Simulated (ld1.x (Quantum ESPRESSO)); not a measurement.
**Building the PAW potential for Ce (LDA (PZ), scalar-relativistic).**

```json
{
  "Element": "Ce",
  "Generator": "ld1.x (Quantum ESPRESSO) 7.5",
  "Type": "PAW",
  "Functional": "LDA (PZ)",
  "Relativity": "scalar-relativistic",
  "Frozen core": "[Kr] 4d10",
  "Valence charge": "12",
  "Reference configuration": "4f2 5s2 5p6 5d0 6s2 6p0",
  "Partial waves": "5s (bound): rcut 2.55, rcutus 3.05 bohr; 6s (bound): rcut 2.55, rcutus 3.05 bohr; 5p (bound): rcut 2.35, rcutus 2.70 bohr; 6p (bound, empty): rcut 2.35, rcutus 2.70 bohr; 5d (bound, empty): rcut 2.90, rcutus 3.80 bohr; 5d channel at 0.35 Ry: rcut 2.90, rcutus 3.80 bohr; 4f (bound): rcut 0.95, rcutus 1.10 bohr; 4f channel at 1.95 Ry: rcut 0.95, rcutus 1.10 bohr",
  "Local potential": "all-electron potential smoothed inside 2.50 bohr (lloc = -1)",
  "Core correction": "a·sin(br)/r model core, default radius (ld1.x builds one for every PAW set, though the input has nlcc=.false.)",
  "Augmentation charge": "PSQ, inside the norm-conserving radii"
}
```

What the tests gave:

| Item | Value |
| --- | --- |
| Configuration tests | test run stopped at test 1 of 9 (negative rho) |
| Lowest eigenvalue of the overlap operator | -0.37 (d channel); it is negative, so in a basis up to 400 Ry S is not positive definite and the file is unfit for use |
| Density cutoff estimated by the generator | 736 Ry |

The ghost test of this file was not conclusive. Its overlap operator is not positive definite in a basis up to 400 Ry (lowest eigenvalue p -0.11, d -0.37), so the file is unfit for use: the generalised eigenproblem breaks down once the basis is large enough, and its test numbers describe a broken file.

Generation and tests took about 2.1 s on one core of a shared server CPU.
